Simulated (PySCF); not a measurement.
Here is a job for PySCF.
```python
from pyscf import gto, scf, mp

mol = gto.M(
    atom='''
C     0.88196835   -0.69035601   -0.06520633
C     2.33446101   -0.22289527   -0.00871853
C    -0.04521944    0.45133341   -0.21727741
H     0.63004599   -1.24911322    0.84093252
H     0.77187846   -1.39427599   -0.90612752
H     3.00027462   -1.07594315    0.09232763
Cl   -1.68930543    0.26027060    0.15334852
H     2.59685791    0.31448981   -0.91653331
H     2.48724108    0.43935498    0.83925443
H     0.20463477    1.31239464   -0.80956506
''',
    basis='def2-svpd',
    spin=1,
    verbose=4,
)

mf = scf.UHF(mol)
mf.kernel()

pt = mp.MP2(mf, frozen=8)
pt.kernel()
print('E(MP2) = %.10f' % pt.e_tot)
```

### Question
What SCF-reference dipole moment does MP2/def2-SVPD (PySCF) give?

### Answer
1.85 D

### Question
What is the computed number of basis functions (MP2/def2-SVPD)?

### Answer
135

### Question
What SCF-reference HOMO energy does MP2/def2-SVPD give?

### Answer
-9.37 eV

### Question
What is the computed SCF-reference <S^2> (MP2/def2-SVPD)?

### Answer
0.766

These values belong to the state on which the SCF converged, which isn't shown to be the lowest.
